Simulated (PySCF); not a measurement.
**Spin-rotation constants: SMILES C=C[C@@]1(C(=O)F)C[C@]1(C=C)OC, C9H11FO2**

Geometry:
```csv
atom,x (Å),y (Å),z (Å)
C1,2.370,0.716,-1.473
C2,1.624,-0.340,-1.192
C3,0.948,-0.626,0.094
C4,0.801,-2.069,0.323
O5,0.918,-2.959,-0.455
F6,0.501,-2.377,1.620
C7,1.047,0.292,1.291
C8,-0.263,0.273,0.576
C9,-0.635,1.421,-0.284
C10,-1.736,2.130,-0.095
O11,-1.294,-0.354,1.245
C12,-2.205,-1.064,0.430
H13,2.565,1.505,-0.767
H14,2.828,0.826,-2.441
H15,1.477,-1.112,-1.935
H16,1.670,1.167,1.197
H17,1.068,-0.174,2.265
H18,0.062,1.667,-1.072
H19,-2.423,1.902,0.703
H20,-1.978,2.970,-0.722
H21,-2.629,-0.428,-0.353
H22,-2.995,-1.408,1.095
H23,-1.724,-1.931,-0.038
```

Method used: GIAO HF/pcSseg-1 magnetisability, rotational g tensor and spin-rotation constants, non-relativistic, gas phase (PySCF 2.14.0). Geometry: GFN2-xTB.

Give the nuclear spin-rotation constants along the inertial axes (H = +C I·J) beside the isotropic shieldings.

Rotational constants 1.1699, 0.9383, 0.6465 GHz. A star marks the isotopologue with that one atom substituted, in its own axes.
```csv
atom,isotope,Caa (kHz),Cbb (kHz),Ccc (kHz),mean (kHz),σ (ppm)
F6,19F,2.493,0.918,1.124,1.512,189.3
H13,1H,-0.083,-0.101,0.019,-0.055,27.3
H14,1H,-0.131,0.024,-0.030,-0.045,26.5
H15,1H,-0.069,-0.089,0.032,-0.042,25.0
H16,1H,-0.118,-0.038,-0.048,-0.068,30.9
H17,1H,-0.107,-0.067,-0.018,-0.064,29.6
H18,1H,-0.123,0.071,-0.062,-0.038,26.1
H19,1H,-0.117,0.069,-0.064,-0.037,26.3
H20,1H,0.021,-0.054,-0.058,-0.030,26.3
H21,1H,-0.030,-0.078,-0.036,-0.048,28.6
H22,1H,-0.122,0.048,-0.073,-0.049,28.7
H23,1H,0.007,-0.086,-0.059,-0.046,29.3
C1,13C*,0.206,0.301,0.240,0.249,70.7
C2,13C*,0.236,0.329,0.262,0.276,51.7
C3,13C*,0.194,0.092,0.118,0.134,163.4
C4,13C*,0.333,0.453,0.210,0.332,19.0
O5,17O*,-0.434,-0.401,-0.280,-0.372,-105.6
C7,13C*,0.145,0.102,0.120,0.122,169.7
C8,13C*,0.288,0.133,0.138,0.186,128.5
C9,13C*,0.375,0.413,0.112,0.300,56.8
C10,13C*,0.373,0.376,0.106,0.285,66.8
O11,17O*,-0.073,-0.038,-0.038,-0.050,330.4
C12,13C*,0.244,0.180,0.090,0.171,142.0
```
For the geometry as given, no vibrational averaging.

The PySCF run behind this (23 atoms in its input) took 2.6 min of wall time on one thread of AMD EPYC, with a peak memory of 1.3 GiB. The host was shared with other jobs, which can slow a run.
